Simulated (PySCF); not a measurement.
CH₆FNO₂Si. Atoms are numbered in the order given.

```xyz
12

C      2.1253     0.1862     0.8099
O      0.9655    -0.5877     0.6494
Si    -0.3839    -0.0584    -0.1293
N     -0.9498     1.4462     0.4181
O     -1.4841    -1.2651     0.0346
F     -0.0163     0.1864    -1.6881
H      1.8828     1.2361     1.0511
H      2.7454     0.1749    -0.1031
H      2.7215    -0.2314     1.6354
H     -1.2153     2.1564    -0.2527
H     -1.4582     1.5334     1.2888
H     -1.1089    -2.1467     0.1243
```
Charge 0, spin multiplicity 1.

Geometry optimised at PBE0-D3(BJ)/def2-SVP. This is a generated structure with no PubChem entry under its InChIKey; it may be hypothetical. One conformer was computed; it need not be the lowest.

Level of theory: CAM-B3LYP/def2-TZVP (PySCF).

ESP charges are fitted to the potential on shells at 1.4 to 2.0 van der Waals radii. Atomic charges (e):

```csv
atom,meta-Löwdin,ESP fit,Mulliken,Löwdin,IAO
C1,-0.10,-0.09,-0.18,-0.36,-0.18
O2,-0.63,-0.47,-0.37,0.08,-0.67
Si3,1.59,1.22,0.85,-0.24,1.74
N4,-0.76,-1.06,-0.62,-0.22,-0.89
O5,-0.76,-0.74,-0.52,-0.09,-0.80
F6,-0.52,-0.35,-0.33,0.00,-0.55
H7,0.10,0.07,0.12,0.11,0.13
H8,0.11,0.08,0.12,0.11,0.13
H9,0.12,0.10,0.12,0.11,0.15
H10,0.25,0.40,0.24,0.17,0.28
H11,0.25,0.41,0.24,0.16,0.28
H12,0.36,0.43,0.33,0.19,0.38
```

Computed Mayer and Wiberg (Löwdin basis) orders of the bonds:
| bond | Mayer | Wiberg |
|---|---|---|
| C1–O2 | 0.93 | 1.52 |
| O2–Si3 | 1.17 | 1.52 |
| Si3–N4 | 1.20 | 1.52 |
| Si3–O5 | 1.23 | 1.67 |
| Si3–F6 | 1.09 | 1.65 |
| C1–H7 | 0.97 | 0.93 |
| C1–H8 | 0.97 | 0.94 |
| C1–H9 | 0.97 | 0.94 |
| N4–H10 | 0.92 | 0.95 |
| N4–H11 | 0.92 | 0.95 |
| O5–H12 | 0.87 | 1.01 |
